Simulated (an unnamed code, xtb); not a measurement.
One start, two levels: Ge(OMe)4, ligands placed rigidly round Ge3: seesaw.

```xyz
21

C      1.1601     2.4628     1.3666
O      1.2165     1.0455     1.4568
Ge     0.6770    -0.0981     0.2531
O      0.1383    -1.2400    -0.9489
C      0.6831    -2.5218    -1.2282
O      0.5849     1.1855    -0.9251
C     -0.6013     1.7469    -1.4671
O     -0.7158    -0.4806     1.2408
C     -1.4391    -1.7022     1.2341
H      0.8489     2.8358     2.3464
H      0.4450     2.7986     0.6116
H      2.1533     2.8496     1.1210
H     -0.1091    -3.2636    -1.1120
H      1.5137    -2.7682    -0.5688
H      1.0379    -2.5248    -2.2604
H     -1.3177     0.9732    -1.7434
H     -1.0681     2.4297    -0.7545
H     -0.2972     2.3001    -2.3571
H     -1.6292    -2.0584     0.2197
H     -0.8931    -2.4726     1.7823
H     -2.3885    -1.4976     1.7333
```
Charge 0, spin multiplicity 1.

With GFN2-xTB (xtb 6.7.1) the first stationary point (minimum) lies 51.0 kcal/mol below the start; the intended bonds are there, in a shape that is four-coordinate with largest angles of 117° and 117°; point group S4.

Question: What does PBE0/def2-SVP, restricted as run in the unnamed code give from the same start?

Answer: The same connectivity: the first stationary point (minimum) lies 67.8 kcal/mol below the start; the intended bonds are there, in a shape that is tetrahedral; point group S4.
Bond lengths (Å): C1–O2 1.408, C1–H10 1.105, C1–H11 1.103, C1–H12 1.101, O2–Ge3 1.754, Ge3–O4 1.754, Ge3–O6 1.754, Ge3–O8 1.754, O4–C5 1.408, C5–H13 1.101, C5–H14 1.103, C5–H15 1.105, O6–C7 1.408, C7–H16 1.105 (the first ones only); angles (°): O2–C1–H10 111.8, O2–C1–H11 112.2, O2–C1–H12 108.1, H10–C1–H11 108.3, H10–C1–H12 108.0, H11–C1–H12 108.4, C1–O2–Ge3 121.9, O2–Ge3–O4 106.5, O2–Ge3–O6 106.5, O2–Ge3–O8 115.7, O4–Ge3–O6 115.6, O4–Ge3–O8 106.5, O6–Ge3–O8 106.5, Ge3–O4–C5 121.9 (the first ones only).  Bonds are judged by distance (1.2 times the sum of covalent radii, 1.32 for bridging hydrogen, 1.5 where pieces are held stiffly; atoms across a flat four-ring of two O, N, S or halogen bridges, and doubly bridged s-block atoms, are not joined).
